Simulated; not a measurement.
The numbers below are computed, except where a source is named.
Problem. The mean radii <r> (bohr) of the occupied orbitals of an atom or ion are listed with their occupations. Code: a radial shooting solver on a logarithmic mesh with Libxc functionals. Model: scalar-relativistic Kohn-Sham, LDA (Slater exchange, Perdew-Zunger correlation), spin-polarised, spherical densities, finite nucleus; Fermi nuclear charge, rms radius of each element as measured or else 0.836 A^(1/3) + 0.57 fm.

orbital  occ.       <r>
1s up       1  0.009307
1s down     1  0.009307
2s up       1   0.03913
2s down     1   0.03913
2p up       3   0.04013
2p down     3   0.04013
3s up       1    0.1026
3s down     1    0.1026
3p up       3    0.1132
3p down     3    0.1132
3d up       5    0.1048
3d down     5    0.1048
4s up       1    0.2187
4s down     1    0.2187
4p up       3    0.2480
4p down     3    0.2480
4d up       5    0.2563
4d down     5    0.2563
4f up       7    0.2425
4f down     7    0.2425
5s up       1    0.4290
5s down     1    0.4290
5p up       3    0.5004
5p down     3    0.5004
5d up       5    0.5624
5d down     5    0.5624
6s up       1    0.8611
6s down     1    0.8611
5f up       7    0.6559
5f down     7    0.6558
6p up       3     1.076
6p down     3     1.076
6d up       5     1.476
6d down     5     1.463
7s up       1     2.066
7s down     1     2.039
7p up       3     3.233

Name the element and its charge. Open shells, if any, are filled with parallel spins first.

Solution. Z = 115, moscovium, charge 0: Mc in [Rn] 5f14 6d10 7s2 7p3. The 1s radius gives Z: for a bare nucleus <r> = (2 gamma + 1)/(2Z) with gamma = sqrt(1 - (Z/c)^2), 0.009077 bohr for Z = 115, and screening makes it slightly larger (0.009307 here). The occupations add up to 115, and the charge is Z minus that.

The calculation behind this took 0.48 s on one thread (processor not recorded).
